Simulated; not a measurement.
Reactions of `CS[SiH2][GeH3]`.

Gas-phase electronic energies from the program, PBE0-D4/def2-TZVP geometries. CCSD(T)/CBS is the MP2 limit (def2-TZVPP, def2-QZVPP) plus CCSD(T) − MP2 in def2-TZVPP, frozen cores. This one scheme is used for every species. For Ge, Se outer-core shells are correlated without core-valence functions, which leaves a few kJ/mol of doubt a bond. Scalar relativity is left out up to krypton. Each species was taken in one conformer, which may not be the lowest.

Order these by ΔE at CCSD(T)/CBS, lowest first. (Best estimate.)
A. `CS[SiH2][GeH3]` + `[CH2]1[AlH][SiH2]1` → `[CH3][Al]1[CH2][SiH2]1` + `S[SiH2][GeH3]`
B. `CS[SiH2][GeH3]` + `[NH2][AlH2]` → `[AlH2][NH][SiH2][GeH3]` + CH₃SH
C. `CS[SiH2][GeH3]` + `BO` → `BO[SiH2]SC` + GeH₄
D. `CS[SiH2][GeH3]` + `CNBS` → `CS[SiH2]S` + `CN[BH][GeH3]`
E. `CS[SiH2][GeH3]` + H₂S → `[SH][GeH3]` + `CS[SiH3]`
F. `CS[SiH2][GeH3]` + H₂Se → `CS[SiH2][SeH]` + GeH₄

C (-73.0 kJ/mol), A (-58.7 kJ/mol), F (-49.9 kJ/mol), E (-21.9 kJ/mol), B (+8.5 kJ/mol), D (+18.5 kJ/mol).

Largest T1 diagnostic: 0.014, for `BO`.

Wall-clock times of runs on species here: PBE0-D4/def2-TZVP vibrational analysis (15 runs), 2.9 s to 4.4 min each. They ran on 2 to 4 threads of various AMD EPYC, Arm Neoverse and Intel Xeon processors (where recorded). Some shared hosts; development build.
